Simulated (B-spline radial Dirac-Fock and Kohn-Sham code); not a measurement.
These are calculated numbers from a B-spline atomic structure program; the model is multi-electron Dirac-Fock with separately optimised hole states, Breit and Lamb-shift corrections added in first order. Free neutral atoms.

Task: Order these X-ray lines by photon energy, lowest first.
A. Mn Kα1
B. Ce Lγ1
C. Th Mβ
D. Gd Lγ5
E. Fe Kα1
F. Tm Lα1

Result: C (3148.2 eV), A (5896.7 eV), B (6052.6 eV), E (6401.8 eV), F (7179.3 eV), D (7542.0 eV).
